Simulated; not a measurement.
Trial structure: H9Si5 (charge +1), drawn as [SiH3][SiH+][SiH]1[SiH2][SiH2]1.

```xyz
14

Si     3.1039     0.3312     0.5446
Si    -2.2212     0.9514     0.3552
Si    -2.3322    -0.8611    -0.9457
Si    -0.6373    -0.6165     0.4871
Si     1.2388    -0.0984    -0.6037
H      2.8700     1.4714     1.4431
H      4.1914     0.6550    -0.3905
H      3.4708    -0.8513     1.3378
H     -3.1573     0.9439     1.4889
H     -1.7847     2.1714    -0.3399
H     -1.9656    -0.6164    -2.3485
H     -3.3420    -1.8409    -0.5191
H     -0.6727    -1.6184     1.5625
H      1.2380    -0.0213    -2.0718
```
Charge +1, spin multiplicity 1.

The numbers are results of PBE-D3(BJ)/def2-TZVP, restricted as run, not measurements.

After 35 energy evaluations the energy has fallen by 37.3 kcal/mol and it rearranges. Against the intended bonding: Newly counted as bonds: Si2–Si5 (3.74 → 2.45 Å). The end point (C1): minimum.

Final geometry:
Bonds (Å): Si1–Si5 2.355, Si1–H6 1.489, Si1–H7 1.489, Si1–H8 1.490, Si2–Si3 2.429, Si2–Si4 2.610, Si2–Si5 2.452, Si2–H9 1.484, Si2–H10 1.492, Si3–Si4 2.292, Si3–H11 1.485, Si3–H12 1.486, Si4–Si5 2.292, Si4–H13 1.507, Si5–H14 1.492; angles (°): Si5–Si1–H6 106.3, Si5–Si1–H7 106.7, Si5–Si1–H8 105.1, H6–Si1–H7 112.7, H6–Si1–H8 112.6, H7–Si1–H8 112.8, Si3–Si2–Si4 54.0, Si3–Si2–Si5 101.8, Si3–Si2–H9 118.0, Si3–Si2–H10 99.7, Si4–Si2–Si5 53.7, Si4–Si2–H9 117.1, Si4–Si2–H10 124.5, Si5–Si2–H9 117.7, Si5–Si2–H10 97.6, H9–Si2–H10 118.4, Si2–Si3–Si4 67.0, Si2–Si3–H11 108.8, Si2–Si3–H12 119.0, Si4–Si3–H11 118.6, Si4–Si3–H12 115.2, H11–Si3–H12 118.0, Si2–Si4–Si3 59.0, Si2–Si4–Si5 59.6, Si2–Si4–H13 91.8, Si3–Si4–Si5 111.4, Si3–Si4–H13 103.9, Si5–Si4–H13 105.5, Si1–Si5–Si2 120.1, Si1–Si5–Si4 117.8, Si1–Si5–H14 122.8, Si2–Si5–Si4 66.6, Si2–Si5–H14 103.2, Si4–Si5–H14 112.7.

Another start of this set ends 0.85 kcal/mol lower at this level (bonds 9 H–Si, 6 Si–Si; Cs). Bonds are judged by distance (1.2 times the sum of covalent radii, 1.32 for bridging hydrogen, 1.5 where pieces are held stiffly; atoms across a flat four-ring of two O, N, S or halogen bridges, and doubly bridged s-block atoms, are not joined).
